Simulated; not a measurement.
Reactions of GeH6OSSi (`O[SiH2][GeH2][SH]`).

Program: an electronic-structure code. Geometries: PBE0-D4/def2-TZVP. ΔE: electronic, gas phase. CCSD(T)/CBS is the MP2 limit (def2-TZVPP, def2-QZVPP) plus CCSD(T) − MP2 in def2-TZVPP, frozen cores. This one scheme is used for every species. Functionals use def2-TZVPP. B3LYP here is the variant with VWN-RPA as its local correlation; programs differ in this. For Ge outer-core shells are correlated without core-valence functions, which leaves a few kJ/mol of doubt a bond. Scalar relativity is left out up to krypton. Each species was taken in one conformer, which may not be the lowest.

| reaction | PBE-D4 (kcal/mol) | ωB97M-V (kcal/mol) | B3LYP-D4 (kcal/mol) |
| --- | --- | --- | --- |
| `O[SiH2][GeH2][SH]` + H₂S → `[SH][GeH2][SH]` + silanol | -7.3 | -9.1 | -8.5 |
| `O[SiH2][GeH2][SH]` + H₂O → `[OH][GeH2][SH]` + silanol | -2.5 | -6.1 | -5.2 |
| `O[SiH2][GeH2][SH]` + `CC(=N)O` → `CC(=N)O[SiH2]O` + `[SH][GeH3]` | -20.4 | -25.9 | -24.5 |
| `O[SiH2][GeH2][SH]` + `C[SiH2]O[SiH2]F` → `O[SiH2]O[SiH2]F` + `C[SiH2][GeH2][SH]` | -6.4 | -6.5 | -6.1 |
| `O[SiH2][GeH2][SH]` + `NBO` → `OBN[SiH2]O` + `[SH][GeH3]` | -7.3 | -11.6 | -10.1 |
| `O[SiH2][GeH2][SH]` + `N[Si](O)(F)F` → `O[SiH2]N[Si](O)(F)F` + `[SH][GeH3]` | -12.3 | -16.7 | -15.7 |
| `O[SiH2][GeH2][SH]` + CH₃SH → `CS[SiH2]O` + `[SH][GeH3]` | -13.2 | -15.0 | -13.7 |
| `O[SiH2][GeH2][SH]` + `NC(F)S` → `[SH][GeH2][SH]` + `NC(F)[SiH2]O` | -15.5 | -18.0 | -17.4 |
| `O[SiH2][GeH2][SH]` + `O[SiH](O)O` → `O[SiH2]O[SiH](O)O` + `[SH][GeH3]` | -24.1 | -29.9 | -29.2 |
| `O[SiH2][GeH2][SH]` + SiH₄ → `[SiH3][GeH2][SH]` + silanol | -0.8 | -1.2 | -0.8 |

**Question.** Give the CCSD(T)/CBS values in the same order. (An estimate is asked.)

**Answer.** Computed: -8.7, -4.7, -25.1, -6.7, -11.2, -15.7, -14.4, -17.4, -29.3, -1.4 kcal/mol.

Largest T1 diagnostic: 0.013, for `CC(=N)O[SiH2]O`.

Wall times of runs on species here (3 to 13 atoms): PBE-D4/def2-TZVPP single point (24 runs), 0.2 to 16 s each on 2 to 4 threads, plus one NVIDIA H100 GPU for 3 of the runs; PBE0-D4/def2-TZVP vibrational analysis (18 runs), 0.8 s to 4.7 min each on 2 to 4 threads. They ran on various AMD EPYC, Arm Neoverse and Intel Xeon processors (where recorded). Some hosts and some GPUs were shared, so the times are rough. The program was a development build.
